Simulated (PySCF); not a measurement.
Spectra and structures to be paired. Computed with TDDFT PBE0/def2-SVPD, vertical, gas phase, core orbitals frozen in the response in PySCF. Geometries: GFN2-xTB; one conformer of each isolated species. Triplets are in the Tamm–Dancoff approximation. Ions are computed without counter-ions or solvent.

A. `C([SiH3])([SiH3])OC`
B. `FC(F)(F)P(P)P`
C. `N#Cc1cccn1[SiH3]`
D. `C[S+](C)C`
E. `C=NC[SiH2][SiH](O)O`

Lowest singlet levels (six at most, fewer where fewer were computed) with oscillator strengths:

1. 149 nm (f 0.123 summed over 2 states); 136 nm (f 0.005); 130 nm (f 0.000); 125 nm (f 0.003); 125 nm (f 0.125 summed over 2 states); 123 nm (f 0.039); T1 7.02 eV
2. 203 nm (f 0.041); 193 nm (f 0.006); 180 nm (f 0.055); 176 nm (f 0.054); 175 nm (f 0.011); 170 nm (f 0.029); T1 5.81 eV
3. 228 nm (f 0.000); 228 nm (f 0.254); 206 nm (f 0.002); 205 nm (f 0.095); 191 nm (f 0.000); 187 nm (f 0.002); T1 3.61 eV
4. 246 nm (f 0.004); 213 nm (f 0.015); 199 nm (f 0.011); 191 nm (f 0.002); 188 nm (f 0.104); 185 nm (f 0.190); T1 4.23 eV
5. 245 nm (f 0.058); 229 nm (f 0.001); 223 nm (f 0.126); 214 nm (f 0.001); 192 nm (f 0.061); 190 nm (f 0.014); T1 4.09 eV

**Question.** Which spectrum belongs to which structure?

**Answer.** 1 = D, 2 = A, 3 = C, 4 = E, 5 = B.
- A: S1 at 6.10 eV, HOMO→LUMO (91%); Löwdin shares by element: HOMO oxygen 46%, carbon 24%, silicon 10% or more (atoms not listed hold the other 20%); LUMO silicon 38%, carbon 16% (atoms not listed hold the other 46%); HOMO -7.07 and LUMO 0.24 eV.
- B: S1 at 5.06 eV, HOMO→LUMO (92%); Löwdin shares by element: HOMO phosphorus 86%, carbon 4%; LUMO phosphorus 76%, carbon 6% (atoms not listed hold the other 19%); HOMO -6.94 and LUMO -0.76 eV.
- C: S1 at 5.43 eV, HOMO→LUMO+1 (88%); Löwdin shares by element: HOMO carbon 58% or more, nitrogen 13% or more (atoms not listed hold the other 28%); LUMO carbon 43% or more, nitrogen 16% or more (atoms not listed hold the other 41%); HOMO -6.91 and LUMO -0.94 eV; point group Cs, 2 of its 6 listed states under f = 0.0005.
- D: S1 at 8.32 eV, HOMO→LUMO/LUMO+1 (≥95%); Löwdin shares by element: HOMO sulfur 56%, carbon 30%; LUMO (one of a set within 0.03 eV) sulfur 50%, carbon 36%; HOMO -14.53 and LUMO -4.81 eV; point group C3v, 1 of its 8 listed states under f = 0.0005.
- E: S1 at 5.04 eV, HOMO-1→LUMO (53%), HOMO→LUMO (42%); Löwdin shares by element: HOMO silicon 31%, oxygen 15% or more, nitrogen 14% (atoms not listed hold the other 40%); LUMO carbon 33% or more, nitrogen 30%, silicon 8% or more, hydrogen 7% or more (atoms not listed hold the other 21%); HOMO -7.51 and LUMO -0.83 eV.
B and E have S1 within 0.03 eV of each other; their strongest listed levels stand at 5.55 eV (f 0.126) and 6.71 eV (f 0.190).

A slash joins orbitals within 0.01 eV of each other, whose weights are summed (≥ marks a lower bound).

Timing: 5 timed runs behind this (TDDFT PBE0/def2-SVPD; inputs of 11 to 16 atoms) took 14 to 71 s of wall time each (median 33 s), on one thread of various Arm Neoverse and Intel Xeon processors (where recorded). Some hosts were shared with other jobs.
